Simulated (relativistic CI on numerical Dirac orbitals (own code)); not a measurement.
## One change at a time: Rg VII

Base calculation: Dirac-Coulomb-Breit CI, separate exchange-only KLI orbitals for each configuration, model QED (radiative potential, 1s self-energy scaled to tabulated hydrogen-like ionisation energies up to Z = 110 and extrapolated), unscaled Slater integrals.

Configuration list (outside the closed core [Xe] 4f14 5d10 5f14): 6s2.6p6.6d5, 6s2.6p6.6d4.7s, 6s2.6p6.6d4.6f, 6s2.6p6.6d4.7p, 6s2.6p6.6d3.7s.7p, 6s2.6p6.6d4.6g, 6s2.6p5.6d6, 6s2.6p6.6d4.7d, 6s2.6p6.6d4.8s, 6s2.6p6.6d4.8p, 6s2.6p6.6d3.6f.7s, 6s2.6p6.6d4.7f, 6s2.6p6.6d4.5g, 6s2.6p6.6d4.9s, 6s2.6p6.6d4.8d, 6s2.6p6.6d4.9p, 6s2.6p5.6d5.7s, 6s.6p6.6d6, 6s2.6p6.6d3.7s2, 6s2.6p6.6d2.6f.7s2, 6s2.6p6.6d2.7s2.7p, 6s2.6p6.6d2.6g.7s2, 6s2.6p6.6d2.7s2.7d, 6s2.6p6.6d3.7p2, 6s2.6p6.6d2.7s.7p2, 6s2.6p6.6d2.6f.7p2, 6s2.6p6.6d2.7p3, 6s2.6p6.6d2.6g.7p2, 6s2.6p6.6d2.7p2.7d. Double excitations out of closed p, d and f shells are left out; levels of such configurations are missing from the list, as are those of other unlisted configurations, and high levels can miss mixing partners.

The lowest level and the first level of each name with at least 55 % of one term (blank where a level has no safe partner in the second run):

```csv
Level,Base (cm⁻¹),Shift (cm⁻¹)
6s2.6p6.6d5 6S_5/2,0.0,0.0
6s2.6p6.6d5 2I_11/2,56740.4,-15985.6
6s2.6p6.6d5 2I_13/2,62949.6,-22194.8
6s2.6p6.6d4.7s 6D_3/2,64285.3,+141243.6
6s2.6p6.6d4.7s 6D_5/2,72726.5,+132802.5
6s2.6p6.6d4.7s 6D_7/2,77894.7,+127634.3
6s2.6p6.6d5 2H_11/2,92952.6,-42457.7
6s2.6p6.6d5 2P_3/2,100098.2,
6s2.6p6.6d4.7s 4H_11/2,106611.6,+121331.1
6s2.6p6.6d4.7s 4H_13/2,110710.7,+117232.0
6s2.6p6.6d4.7s 4D_3/2,113002.0,
6s2.6p6.6d5 2P_1/2,113560.5,-28021.9
6s2.6p6.6d4.7s 4D_1/2,120469.4,
```

At this charge configurations can still be misplaced by up to about 7 % of their energy. Terms inside the open d or f shell come out 10 to 20 % too wide with unscaled integrals. Levels and lines within the n = 5 or 6 shells can be off by up to 10 % or somewhat more, and those that change n by about 2 %, since core polarisation is missing.

Q: One thing was changed in a second run, which moved the levels as shown. Which?
A. Breit term removed
B. configuration mixing switched off
C. QED terms removed
D. P86 correlation estimate
E. non-relativistic limit

A: E. Non-relativistic limit. Without relativity the fine structure collapses and s electrons lose their extra binding.

LS names give the leading component of a level, which can be under half, so a name can repeat, a term be missing and a line seem to break the LS rules.

Cost: of two timed runs behind this, the shorter took 11 s of wall time and the longer 14 s, on one thread of Intel Xeon Platinum 8375C (Ice Lake). The hosts were shared with other jobs, which can slow a run.
